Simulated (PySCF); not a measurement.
Isomers of C3H7N. Isolated molecules, 0 K electronic values unless said otherwise. One relaxed conformer stands for each flexible species; it need not be the lowest. Strings in code marks are SMILES.

The S1–T1 gap (TDA) from two functionals at the same geometries (PBE0-D4/def2-TZVP), both in PySCF: PBE-D3(BJ)/def2-TZVP and PBE0-D4/def2-TZVP. Excitations are Tamm–Dancoff values on a coarser integration grid. The basis has no diffuse functions, so Rydberg states are missing or too high.

| species | PBE-D3(BJ)/def2-TZVP (eV) | PBE0-D4/def2-TZVP (eV) |
|---|---|---|
| `NC1CC1` | 0.30 | 0.37 |
| `C=NCC` (C–N–C–C torsion 122°) | 0.86 | 0.93 |
| `N(=C/C)/C` | 0.83 | 0.89 |
| `C(=C)NC` (C–C–N–C torsion 152°) | 1.28 | 1.86 |
| `C/C=C/N` | 1.04 | 1.62 |
| `C/C=C\N` | 0.76 | 1.39 |

Over these rows, drawn at random from the members with no instability flagged (it was tested for open shells, ions and some series alone), PBE minus PBE0-D4: mean -0.33 eV, from -0.63 eV to -0.06 eV.
